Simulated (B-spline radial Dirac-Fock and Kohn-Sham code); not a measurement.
Model: multi-electron Dirac-Fock with separately optimised hole states, Breit and Lamb-shift corrections added in first order. Program: a radial finite-basis atomic code. No correlation.

**Question.** Identify the element and charge state from the binding energies below (tabulated ground configuration; the least bound level is included).

| level | binding energy (eV) |
| --- | --- |
| 2s | 1873.2 |
| 2p1/2 | 1682.3 |
| 3s | 343.0 |
| 3p3/2 | 268.4 |
| 3d3/2 | 152.0 |
| 3d5/2 | 151.0 |
| 4s | 85.29 |

**Answer.** Br⁵⁺: Z = 35 with 30 electrons, [Ar] 3d10 4s2.

**Question.** Identify the element and charge state from the binding energies below (tabulated ground configuration; the least bound level is included).

```tsv
level	binding energy (eV)
3s	1052.5
3p1/2	915.6
3d3/2	625.2
3d5/2	614.8
4d5/2	80.46
5s	46.12
5p	36.04
```

**Answer.** Te³⁺: Z = 52 with 49 electrons, [Kr] 4d10 5s2 5p1.

**Question.** Identify the element and charge state from the binding energies below (tabulated ground configuration; the least bound level is included).

| level | binding energy (eV) |
| --- | --- |
| K | 146375.8 |
| L3 | 22209.6 |
| M3 | 6405.7 |
| M5 | 5463.7 |
| N5 | 1852.3 |
| O3 | 1019.3 |
| O4,5 | 872.5 |

**Answer.** Md²⁹⁺: Z = 101 with 72 electrons, [Xe] 4f14 5d4. The hydrogen-like estimate √(E/Ry) = 103.7 for the K level lies 2.7 above Z (screening lowers it, relativity raises it); the outermost level, at 872.5 eV, fixes the charge.

**Question.** An atom or ion in its tabulated ground configuration has these computed binding energies (the last is its least bound level). Which is it?

```
level  binding energy (eV)
    K              67155.8
   L1              13074.8
   M3               3824.0
   M4               3443.9
   M5               3386.7
   N1               2006.5
 N2,3               1855.5
```

**Answer.** Hf³⁹⁺: Z = 72 with 33 electrons, [Ar] 3d10 4s2 4p3. The hydrogen-like estimate √(E/Ry) = 70.3 for the K level lies 1.7 below Z (screening lowers it, relativity raises it); the outermost level, at 1855.5 eV, fixes the charge.

**Question.** Identify the element and charge state from the binding energies below (tabulated ground configuration; the least bound level is included).

```
level  binding energy (eV)
   2s              18306.9
2p1/2              17582.4
3d3/2               3263.5
3d5/2               3135.4
4p3/2               1041.3
5p1/2                387.8
   5d                265.9
```

**Answer.** Rn¹³⁺: Z = 86 with 73 electrons, [Xe] 4f14 5d5.
